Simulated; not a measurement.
Spin polarisation of the 5f9 shell in Bk+. Start: [Rn] 5f(up 4.5, down 4.5) 7s(up 0.5, down 0.5); electrons of 5f are moved from spin down to spin up, other shells keep equal spins. Calculated with a radial shooting solver on a logarithmic mesh with Libxc functionals: scalar-relativistic Kohn-Sham, r2SCAN, spin-polarised, spherical densities, finite nucleus; meta-GGA in the generalised Kohn-Sham scheme; Fermi nuclear charge, rms radius of each element as measured or else 0.836 A^(1/3) + 0.57 fm.

moment (Bohr magnetons)  E - E(0) (eV)  e(5f up) (eV)  e(5f down) (eV)  7s down minus up (eV)
0                                0.000        -10.041          -10.041                 0.000
1                               -0.185        -10.399           -9.658                  0.070
2                               -0.741        -10.729           -9.247                  0.141
3                               -1.668        -11.033           -8.808                  0.214
4                               -2.968        -11.309           -8.338                  0.288
5                               -4.642        -11.556           -7.836                  0.365

At moment 5 the spin-polarisation energy is -4.642 eV and the 5f exchange splitting 3.720 eV, that is 0.744 eV per Bohr magneton; E = -I m^2/4 would give I = 0.743 eV.

Run times: 6 timed runs behind this needed 0.45 s of wall time each, on one thread (processor not recorded).
